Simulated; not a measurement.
**Molecular dynamics of Si₂₀H₈CO**

Input file:

```yaml
crystal:
  lattice:
    - [7.67918, 0.0, 0.0]
    - [0.0, 7.67918, 0.0]
    - [0.0, 0.0, 19.2555]
  atoms:
    - { symbol: H, position: [0.409392, 0.0, 0.0519332] }
    - { symbol: H, position: [0.090608, 0.0, 0.0519332] }
    - { symbol: H, position: [0.909392, 0.0, 0.0519332] }
    - { symbol: H, position: [0.590608, 0.0, 0.0519332] }
    - { symbol: H, position: [0.409392, 0.5, 0.0519332] }
    - { symbol: H, position: [0.090608, 0.5, 0.0519332] }
    - { symbol: H, position: [0.909392, 0.5, 0.0519332] }
    - { symbol: H, position: [0.590608, 0.5, 0.0519332] }
    - { symbol: Si, position: [0.25, 0.0, 0.0968814] }
    - { symbol: Si, position: [0.75, 0.0, 0.0968814] }
    - { symbol: Si, position: [0.25, 0.5, 0.0968814] }
    - { symbol: Si, position: [0.75, 0.5, 0.0968814] }
    - { symbol: Si, position: [0.25, 0.25, 0.1673807] }
    - { symbol: Si, position: [0.75, 0.25, 0.1673807] }
    - { symbol: Si, position: [0.25, 0.75, 0.1673807] }
    - { symbol: Si, position: [0.75, 0.75, 0.1673807] }
    - { symbol: Si, position: [0.0, 0.25, 0.2378801] }
    - { symbol: Si, position: [0.5, 0.25, 0.2378801] }
    - { symbol: Si, position: [0.0, 0.75, 0.2378801] }
    - { symbol: Si, position: [0.5, 0.75, 0.2378801] }
    - { symbol: Si, position: [0.0, 0.0, 0.3083794] }
    - { symbol: Si, position: [0.5, 0.0, 0.3083794] }
    - { symbol: Si, position: [0.0, 0.5, 0.3083794] }
    - { symbol: Si, position: [0.5, 0.5, 0.3083794] }
    - { symbol: Si, position: [0.25, 0.0969069, 0.3768014] }
    - { symbol: Si, position: [0.75, 0.0969069, 0.3768014] }
    - { symbol: Si, position: [0.25, 0.4030931, 0.3581055] }
    - { symbol: Si, position: [0.75, 0.4030931, 0.3581055] }
    - { symbol: C, position: [0.7412135, 0.7657778, 0.4778576] }
    - { symbol: O, position: [0.7412135, 0.7657778, 0.5381002] }
basis:
  ecutwfc: 420.0
kpoints:
  mp_grid: { grid: [1, 1, 1] }
hamiltonian:
  xc: pbesol
  pseudopotentials: { kind: paw, paw: { folder: soft_1 } }
scf:
  occupations: { method: fermi_dirac, width: 0.02 }
  lower_state_search: "off"
md:
  timestep: 0.5
  n_steps: 220
  ensemble: nve
  initial_velocities: zero
  seed: 356592
  initial_site_velocities:
    - { site: 28, velocity: [0.020663, 0.0, -0.024626] }
    - { site: 29, velocity: [0.020663, 0.0, -0.024626] }
  constraints: [{ sites: [0, 1, 2, 3, 4, 5, 6, 7, 8, 9, 10, 11] }]
```

Command:

```bash
$ dft run input.yaml --threads 1 --pin off --max-ram 3072MiB --backend cpu --events-out ev --progress --plain --runs-dir out
```

It starts from an unrelaxed structure (largest force component 2.40 eV/Å).

Output, in part (step lines):

```
md step     0: t =     0.00 fs  T =   644.7 K  F+E_penalty+E_count = -13344.93142805 eV  E_kin = 1.499996 eV  conserved = -13343.43143226 eV  (25 SCF iters)
md step     1: t =     0.50 fs  T =   645.4 K  F+E_penalty+E_count = -13344.93314814 eV  E_kin = 1.501706 eV  conserved = -13343.43144252 eV  (12 SCF iters)
md step     2: t =     1.00 fs  T =   647.4 K  F+E_penalty+E_count = -13344.93765264 eV  E_kin = 1.506184 eV  conserved = -13343.43146825 eV  (12 SCF iters)
md step     3: t =     1.50 fs  T =   650.3 K  F+E_penalty+E_count = -13344.94453523 eV  E_kin = 1.513029 eV  conserved = -13343.43150660 eV  (12 SCF iters)
md step     4: t =     2.00 fs  T =   654.0 K  F+E_penalty+E_count = -13344.95318706 eV  E_kin = 1.521634 eV  conserved = -13343.43155345 eV  (12 SCF iters)
md step     5: t =     2.50 fs  T =   658.1 K  F+E_penalty+E_count = -13344.96286504 eV  E_kin = 1.531262 eV  conserved = -13343.43160290 eV  (3 SCF iters)
md step     6: t =     3.00 fs  T =   662.4 K  F+E_penalty+E_count = -13344.97278124 eV  E_kin = 1.541132 eV  conserved = -13343.43164918 eV  (3 SCF iters)
md step     7: t =     3.50 fs  T =   666.4 K  F+E_penalty+E_count = -13344.98220697 eV  E_kin = 1.550521 eV  conserved = -13343.43168591 eV  (5 SCF iters)
[... lines left out ...]
```

The steps, from the saved trajectory:

```
time (fs)  T (K)  potential energy less start (eV)  conserved less start (meV/atom)
        0    645                             0.000                             0.00
      3.5    666                            -0.051                            -0.01
        7    685                            -0.093                             0.00
     10.5    734                            -0.208                            -0.01
       14    776                            -0.305                            -0.01
     17.5    817                            -0.401                            -0.01
       21    855                            -0.491                            -0.01
     24.5    864                            -0.511                             0.00
       28    881                            -0.550                            -0.01
     31.5    867                            -0.517                             0.00
       35    873                            -0.531                            -0.01
     38.5    871                            -0.527                             0.00
       42    890                            -0.571                            -0.01
     45.5    923                            -0.649                            -0.01
       49    957                            -0.727                             0.00
     52.5   1014                            -0.859                            -0.01
       56   1045                            -0.932                             0.00
     59.5   1090                            -1.036                            -0.01
       63   1105                            -1.072                            -0.01
     66.5   1126                            -1.119                            -0.01
       70   1159                            -1.196                            -0.01
     73.5   1192                            -1.274                             0.00
       77   1251                            -1.412                            -0.01
     80.5   1278                            -1.473                            -0.01
       84   1299                            -1.522                            -0.01
     87.5   1290                            -1.501                            -0.01
       91   1267                            -1.449                             0.00
     94.5   1261                            -1.435                            -0.01
       98   1245                            -1.396                             0.00
    101.5   1247                            -1.403                            -0.01
      105   1235                            -1.374                            -0.01
    108.5   1197                            -1.285                            -0.01
```

All steps were run. The conserved energy stayed within 0.013 meV per atom of its start (net change -0.011 meV per atom), so the integration is sound. A run of 0.11 ps of so small a system gives no equilibrium averages. Limits of this set-up: coarse k mesh, thin slab, slab without dipole correction, no dispersion correction for a molecule that may bind weakly, PAW files made for another functional.

Mean squared displacements from the first frame to the last: H 0.00 Å², Si 0.19 Å², C 12.90 Å², O 10.78 Å².

Last frame:

```xyz
30
Lattice="7.6792 0.0000 0.0000 0.0000 7.6792 0.0000 0.0000 0.0000 19.2555" Properties=species:S:1:pos:R:3
H 3.144 0.000 1.000
H 0.696 0.000 1.000
H 6.983 0.000 1.000
H 4.535 0.000 1.000
H 3.144 3.840 1.000
H 0.696 3.840 1.000
H 6.983 3.840 1.000
H 4.535 3.840 1.000
Si 1.920 0.000 1.865
Si 5.759 0.000 1.865
Si 1.920 3.840 1.865
Si 5.759 3.840 1.865
Si 1.903 1.938 3.069
Si 5.746 1.988 3.166
Si 1.931 5.735 3.198
Si 5.745 5.705 3.195
Si 0.080 2.039 4.383
Si 3.753 1.997 4.301
Si -0.013 5.698 4.432
Si 3.832 5.711 4.497
Si -0.132 0.045 5.683
Si 3.948 0.050 5.637
Si -0.002 4.004 5.990
Si 3.842 3.863 5.865
Si 1.907 0.581 6.529
Si 5.732 0.624 7.071
Si 1.860 2.817 5.940
Si 5.798 2.696 5.654
C 8.470 5.708 6.931
O 7.898 5.755 7.932
```

Time of the run: 33 min on 1 thread of Arm Neoverse N1, with other jobs on the host, peak memory 0.86 GiB.
